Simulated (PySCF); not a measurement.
**Substituent effects on chemical shifts**

Parent skeleton `[CH2:1]=[C:2]1[CH2:3][CH:4]1[O:5][SiH2:6][F:7]`; one hydrogen on atom 3 is replaced by X. Hydrogens on one atom are averaged.

PySCF 2.14 calculation with GIAO PBE0/pcSseg-1 shieldings and geometry: GFN2-xTB; one computed conformer, relativity neglected, isolated molecule.

Scale: 13C, 29Si, 1H vs TMS; 17O against H2O; CFCl3 for 19F (reference shieldings calculated alike).

(1) Give δ (ppm) for X = allyl, OC2H5, vinyl, ethynyl, OCHO, propynyl, CH2F, CH2OH, isopropenyl.

(2) Which position responds most, and to which substituents?

## Answers

(1) 
| X | SMILES | C1 | C2 | C3 | C4 | O5 | Si6 | F7 | H(C1) | H(C3) |
| --- | --- | --- | --- | --- | --- | --- | --- | --- | --- | --- |
| allyl | C=CC[C@@H]1C(=C)[C@H]1O[SiH2]F | 114.4 | 147.8 | 26.5 | 56.6 | 80.0 | -28.2 | -166.2 | 6.09 | 1.73 |
| OC2H5 | C=C1[C@@H](OCC)[C@H]1O[SiH2]F | 121.5 | 144.7 | 55.4 | 51.5 | 36.7 | -42.3 | -161.2 | 6.32 | 3.33 |
| vinyl | C=C[C@@H]1C(=C)[C@@H]1O[SiH2]F | 116.7 | 145.6 | 34.6 | 57.1 | 45.9 | -35.7 | -174.1 | 6.18 | 2.34 |
| ethynyl | C#C[C@@H]1C(=C)[C@@H]1O[SiH2]F | 117.6 | 140.9 | 17.2 | 57.6 | 48.2 | -36.4 | -171.0 | 6.28 | 2.24 |
| OCHO | C=C1[C@@H](OC=O)[C@@H]1O[SiH2]F | 124.6 | 141.4 | 57.5 | 57.4 | 78.1 | -21.6 | -169.6 | 6.59 | 4.47 |
| propynyl | C=C1[C@@H](C#CC)[C@H]1O[SiH2]F | 116.2 | 142.8 | 17.7 | 56.8 | 46.1 | -37.8 | -169.5 | 6.19 | 2.23 |
| CH2F | C=C1[C@@H](CF)[C@H]1O[SiH2]F | 116.4 | 145.4 | 27.4 | 53.5 | 65.6 | -30.8 | -163.9 | 6.25 | 2.04 |
| CH2OH | C=C1[C@@H](CO)[C@@H]1O[SiH2]F | 118.3 | 141.0 | 34.4 | 57.3 | 76.8 | -31.3 | -163.8 | 6.19 | 2.20 |
| isopropenyl | C=C(C)[C@@H]1C(=C)[C@@H]1O[SiH2]F | 118.2 | 143.1 | 33.8 | 59.1 | 42.4 | -40.1 | -165.3 | 6.25 | 2.20 |

(2) O5: from 36.7 ppm with OC2H5 to 80.0 ppm with allyl.

Unscaled 19F shifts against computed CFCl3 carry errors that often reach 10 to 50 ppm. Experimental scales use liquid or dissolved standards, which lie at an offset from isolated H2O (liquid H2O: subtract about 36 ppm).

Timing: 9 timed runs behind this (PBE0/pcSseg-1 NMR shielding; inputs of 16 to 21 atoms) needed 66 s to 1.9 min of wall time each (median 81 s), on one thread of Arm Neoverse N1. The hosts were shared with other jobs, which can slow a run.
